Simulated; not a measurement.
HfCp*H3 (C10H18Hf). The state is a singlet with charge 0. Geometry PBE-D4/def2-SVP.

```xyz
29

Hf   -0.539   -1.724   -0.446
C     0.390   -0.342    2.706
C     0.209   -0.055    1.243
C     1.230   -0.111    0.234
C     2.628   -0.616    0.440
C     0.678    0.377   -0.997
C     1.412    0.589   -2.289
C    -0.694    0.739   -0.750
C    -1.621    1.346   -1.762
C    -0.981    0.473    0.629
C    -2.286    0.699    1.333
H     0.692    0.581    3.248
H     1.171   -1.105    2.883
H    -0.543   -0.712    3.174
H     3.090   -0.945   -0.511
H     2.656   -1.472    1.145
H     3.278    0.178    0.870
H     0.769    0.390   -3.169
H     1.762    1.642   -2.370
H     2.297   -0.069   -2.373
H    -1.517    0.871   -2.759
H    -1.402    2.429   -1.895
H    -2.681    1.250   -1.459
H    -3.127    0.791    0.619
H    -2.253    1.630    1.941
H    -2.528   -0.130    2.031
H     0.598   -2.323   -1.816
H    -2.328   -1.618   -1.011
H    -0.359   -2.763    1.109
```

In the def2 sets Hf takes a core potential; there is no spin–orbit coupling. HSE06 is defined as in plane-wave codes, on full-range PBE exchange. Single mean-field runs in def2-TZVP are fitted with def2-universal-jkfit.

Question: Estimate the orbital energies around the gap (eV) with PBE-D4/def2-SVP, PBE-D4/def2-TZVP, PBE0-D4/def2-SVP, PBE0-D4/def2-TZVP, HSE06-D4/def2-TZVP.

Answer: 
| orbital | PBE-D4/def2-SVP | PBE-D4/def2-TZVP | PBE0-D4/def2-SVP | PBE0-D4/def2-TZVP | HSE06-D4/def2-TZVP |
| --- | --- | --- | --- | --- | --- |
| HOMO−9 | -9.12 | -9.12 | -10.65 | -10.63 | -10.22 |
| HOMO−8 | -9.07 | -9.11 | -10.62 | -10.59 | -10.18 |
| HOMO−7 | -8.42 | -8.46 | -9.86 | -9.87 | -9.45 |
| HOMO−6 | -8.22 | -8.23 | -9.69 | -9.65 | -9.24 |
| HOMO−5 | -8.22 | -8.22 | -9.68 | -9.64 | -9.24 |
| HOMO−4 | -6.84 | -6.88 | -8.13 | -8.15 | -7.74 |
| HOMO−3 | -6.10 | -6.13 | -7.36 | -7.38 | -6.97 |
| HOMO−2 | -6.08 | -6.12 | -7.35 | -7.38 | -6.97 |
| HOMO−1 | -5.74 | -5.77 | -6.81 | -6.79 | -6.40 |
| HOMO | -5.68 | -5.71 | -6.74 | -6.72 | -6.33 |
| LUMO | -1.99 | -2.00 | -1.17 | -1.13 | -1.50 |
| LUMO+1 | -1.98 | -1.98 | -1.16 | -1.11 | -1.48 |
| LUMO+2 | -1.76 | -1.75 | -0.93 | -0.87 | -1.24 |
| LUMO+3 | 0.09 | 0.09 | 0.89 | 0.85 | 0.49 |
| LUMO+4 | 0.09 | 0.13 | 0.90 | 1.00 | 0.63 |
| LUMO+5 | 0.40 | 0.13 | 1.26 | 1.01 | 0.64 |

Cost: 5 timed runs behind this (inputs of 29 atoms) took 1.9 to 3.8 s of wall time each (median 2.2 s), on one NVIDIA H100 GPU, with 2 threads of AMD EPYC 7R13. For example: PBE-D4/def2-SVP single point, 1.9 s; PBE0-D4/def2-SVP single point, 2.2 s; PBE0-D4/def2-TZVP single point, 2.2 s; PBE-D4/def2-TZVP single point, 3.1 s. Launch command: `dft run in.yaml --threads 2 --pin off --events-out ev --progress --plain --max-ram 22528MiB --backend cuda --devices 0, --max-vram 18GiB`. This isn't a like-for-like benchmark. The hosts and some GPUs were shared, so the times are rough. The program was a development build.
